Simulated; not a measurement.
Values are calculated unless marked as measured or tabulated.
All-electron atom: the holmium ion Ho2+ in [Xe] 4f10 6p1 (not the ground configuration). Code: a radial shooting solver on a logarithmic mesh with Libxc functionals. Model: scalar-relativistic Kohn-Sham, PBEsol, spin-polarised, spherical densities, finite nucleus; open shells are filled with parallel spins first (spin-orbit coupling, left out, can overturn this in heavy ions); Fermi nuclear charge, rms radius 5.2022 fm.

X-ray form factor f0, the Fourier transform of the density (f0(0) = 65):

sin(theta)/lambda (1/angstrom)  f0 (electrons)
0.05                                    64.115
0.1                                     61.878
0.15                                    58.981
0.2                                     55.782
0.25                                    52.435
0.3                                     49.094
0.4                                     42.954
0.5                                     37.841
0.6                                     33.607
0.8                                     26.957
1                                       22.178
1.25                                    18.298
1.5                                     15.855
2                                       12.336

The calculation behind this took 0.31 s on one thread (processor not recorded).
